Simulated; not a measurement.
Consider the redistribution: `FC[SiH2]CS` + `FCO[SiH3]` → `FC[SiH2]CF` + `[SiH3]OCS`.

Gas-phase electronic energies from the program, PBE0-D4/def2-TZVP geometries. CBS: MP2 limit from def2 TZ/QZ plus the TZ coupled-cluster correction, frozen cores. Functionals use def2-TZVPP. B3LYP here is the variant with VWN-RPA as its local correlation; programs differ in this. Each species was taken in one conformer, which may not be the lowest.

`FC[SiH2]CS`:

```xyz
12

F     1.560   -1.551   -0.961
C     0.376   -1.644   -0.229
Si   -0.675   -0.104   -0.548
C     0.274    1.418    0.001
S     0.558    1.410    1.792
H    -0.140   -2.561   -0.530
H     0.637   -1.730    0.830
H    -1.007   -0.023   -1.997
H    -1.934   -0.217    0.241
H    -0.194    2.352   -0.315
H     1.271    1.386   -0.449
H    -0.724    1.265    2.165
```

`FCO[SiH3]`:

Z-matrix (Å, degrees):
```
C
O 1 1.369
F 1 1.378 2 110.6
H 1 1.098 2 111.9 3 118.7
H 1 1.092 2 108.7 3 -117.9
Si 2 1.660 1 124.0 3 -63.6
H 6 1.480 2 105.6 1 -159.4
H 6 1.482 2 111.6 1 80.8
H 6 1.488 2 109.0 1 -40.2
```

`FC[SiH2]CF`:

Z-matrix (Å, degrees):
```
C
Si 1 1.892
F 1 1.393 2 109.6
H 1 1.095 2 110.9 3 -119.3
H 1 1.095 2 112.0 3 120.1
C 2 1.892 1 109.1 3 60.6
H 2 1.487 1 108.5 3 -179.3
H 2 1.487 1 110.2 3 -58.5
F 6 1.393 2 109.6 1 60.6
H 6 1.095 2 112.0 1 -179.3
H 6 1.095 2 110.9 1 -58.7
```

`[SiH3]OCS`:

Z-matrix (Å, degrees):
```
Si
O 1 1.649
H 1 1.479 2 106.2
H 1 1.489 2 110.5 3 -120.0
H 1 1.489 2 110.7 3 120.2
C 2 1.400 1 122.5 3 178.9
S 6 1.798 2 112.1 1 179.7
H 6 1.096 2 111.3 1 62.9
H 6 1.095 2 111.0 1 -57.8
H 7 1.343 6 96.4 2 71.5
```

(1) Is it downhill or uphill in electronic energy at CCSD(T)/CBS, and by how much? (An estimate is asked.)

(2) What do these levels give: r2SCAN-D4, B3LYP-D4, B2PLYP, PBE, B3LYP, MP2/def2-TZVPP, CCSD/def2-TZVPP, CCSD(T)/def2-TZVPP, SCS-MP2/def2-QZVPP, HF/CBS(def2), MP2/CBS(def2), CCSD/CBS(def2)? (Estimate.)

Largest T1 diagnostic among the species: 0.012.

Answers

(1) The program gave: Uphill: ΔE = +58.5 kJ/mol.

(2) Computed: r2SCAN-D4 57.5, B3LYP-D4 53.6, B2PLYP 55.1, PBE 51.3, B3LYP 49.9, MP2/def2-TZVPP 63.6, CCSD/def2-TZVPP 59.1, CCSD(T)/def2-TZVPP 59.7, SCS-MP2/def2-QZVPP 59.1, HF/CBS(def2) 56.9, MP2/CBS(def2) 62.4, CCSD/CBS(def2) 57.9 kJ/mol.

The D4 term adds +3.7 kJ/mol with B3LYP and +1.9 kJ/mol with PBE0; it sums over pairs of atoms, weighted by their polarisabilities, and B3LYP, whose exchange is more repulsive, gets the larger term. From PBE to PBE0 (25 % exact exchange), in def2-TZVPP and without D4, ΔE moves by +4.6 kJ/mol.

Wall-clock times of runs on species here (9 to 12 atoms): PBE0-D4/def2-TZVPP single point (4 runs), 2.1 to 3.3 s each on 2 to 4 threads; r2SCAN-D4/def2-TZVPP single point (4 runs), 3.2 to 6 s each on 2 to 4 threads; B3LYP-D4/def2-TZVPP single point (4 runs), 3.4 to 4.9 s each on 2 to 4 threads; PBE0-D4/def2-TZVP relaxation (4 runs), 16 to 45 s each on 2 to 4 threads; PBE0-D4/def2-TZVP vibrational analysis (2 runs), 97 s to 2 min each on 2 threads; CCSD(T)/def2-TZVPP single point (4 runs), 63 s to 3.3 min each on 2 to 4 threads. They ran on various Arm Neoverse and Intel Xeon processors. The hosts were shared, and the program was a development build.
